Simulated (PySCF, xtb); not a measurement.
1,2-dichlorocyclobutene (C4H4Cl2), SMILES C1C(Cl)=C(C1)Cl.

Harmonic wavenumbers (cm⁻¹) from GFN2-xTB run with xtb at its own minimum, in rising order: 145, 186, 257, 337, 425, 505, 516, 807, 941, 986, 992, 1036, 1094, 1111, 1165, 1190, 1227, 1438, 1453, 1664, 3002, 3017, 3018, 3019.

Problem. What does PBE-D3(BJ)/def2-SVP (PySCF) give at its own minimum? (An estimate is asked for; the answer gives what the named calculation found.)

Solution. 146, 188, 230, 347, 491, 520, 535, 804, 894, 916, 993, 1041, 1082, 1105, 1116, 1165, 1228, 1390, 1411, 1648, 2988, 2991, 3048, 3055. Paired by order, the mean absolute difference is 24 cm⁻¹ and the zero-point energies are 42.2 and 41.9 kcal/mol.
